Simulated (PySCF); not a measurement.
Isomers of C2H7F3OSi2, mass 159.999 u with the commonest isotopes. Theory: PBE0-D3(BJ)/def2-SVP geometry optimisation, gas phase in PySCF. One conformer each, none proved a minimum here; rigid rotors.

**Question.** Order these by dipole moment, largest first.
A. `[CH3:1][Si@@H:2]([O:3][SiH3:4])[C:5]([F:6])([F:7])[F:8]` with C1–Si2–O3–Si4 164°
B. `[F:1][C:2]([F:3])([F:4])[CH2:5][SiH2:6][O:7][SiH3:8]` with C2–C5–Si6–O7 -178°, C5–Si6–O7–Si8 -178°
C. `[OH:1][SiH2:2][C@@H:3]([SiH3:4])[C:5]([F:6])([F:7])[F:8]` with H–O1–Si2–C3 -168°, O1–Si2–C3–Si4 30°

**Answer.** C (2.78 D), B (2.14 D), A (1.99 D).

**Question.** Order these by radius of gyration √(Σ m r²/M), smallest first.
A. `[F:1][C:2]([F:3])([F:4])[CH2:5][SiH2:6][O:7][SiH3:8]` with C2–C5–Si6–O7 -178°, C5–Si6–O7–Si8 -178°
B. `[OH:1][SiH2:2][C@@H:3]([SiH3:4])[C:5]([F:6])([F:7])[F:8]` with H–O1–Si2–C3 -168°, O1–Si2–C3–Si4 30°
C. `[CH3:1][Si@@H:2]([O:3][SiH3:4])[C:5]([F:6])([F:7])[F:8]` with C1–Si2–O3–Si4 164°
D. `[F:1][C:2]([F:3])([F:4])[O:5][CH:6]([SiH3:7])[SiH3:8]` with C2–O5–C6–Si7 117°

**Answer.** B (2.057 Å), C (2.096 Å), D (2.152 Å), A (2.609 Å).

**Question.** Order these by rotational constant B, smallest first.
A. `[CH3:1][Si@@H:2]([O:3][SiH3:4])[C:5]([F:6])([F:7])[F:8]` with C1–Si2–O3–Si4 164°
B. `[CH3:1][O:2][Si@@H:3]([SiH3:4])[C:5]([F:6])([F:7])[F:8]` with C1–O2–Si3–Si4 177°
C. `[F:1][C:2]([F:3])([F:4])[O:5][CH:6]([SiH3:7])[SiH3:8]` with C2–O5–C6–Si7 117°
D. `[F:1][C:2]([F:3])([F:4])[CH2:5][SiH2:6][O:7][SiH3:8]` with C2–C5–Si6–O7 -178°, C5–Si6–O7–Si8 -178°
E. `[OH:1][SiH2:2][C@@H:3]([SiH3:4])[C:5]([F:6])([F:7])[F:8]` with H–O1–Si2–C3 -168°, O1–Si2–C3–Si4 30°

**Answer.** D (494.8 MHz), C (961.3 MHz), A (1040 MHz), E (1090 MHz), B (1212 MHz).

| SMILES | point group | Ia (u·Å²) | Ib (u·Å²) | Ic (u·Å²) | κ | μa (D) | μb (D) | μc (D) |
| --- | --- | --- | --- | --- | --- | --- | --- | --- |
| C[Si@@H](O[SiH3])C(F)(F)F | C1 | 276.95 | 485.87 | 643.10 | -0.51 | 0.74 | 1.83 | 0.25 |
| FC(F)(F)C[SiH2]O[SiH3] | near Cs | 119.24 | 1021.41 | 1037.16 | -1.00 | 2.05 | 0.60 | 0.06 |
| O[SiH2][C@@H]([SiH3])C(F)(F)F | C1 | 265.20 | 463.62 | 624.71 | -0.49 | 2.67 | 0.72 | 0.23 |
| FC(F)(F)OC([SiH3])[SiH3] | Cs | 269.12 | 525.72 | 686.94 | -0.60 | 1.70 | 0.00 | 0.79 |
| CO[Si@@H]([SiH3])C(F)(F)F | C1 | 351.76 | 417.08 | 648.41 | 0.32 | 0.84 | 1.50 | 0.76 |

Timing: 5 timed runs behind this (PBE0-D3(BJ)/def2-SVP geometry optimisation; inputs of 15 atoms) took 75 s to 5.1 min of wall time each (median 3.4 min), on one thread of Arm Neoverse N1 or Arm Neoverse V2. The hosts were shared with other jobs.
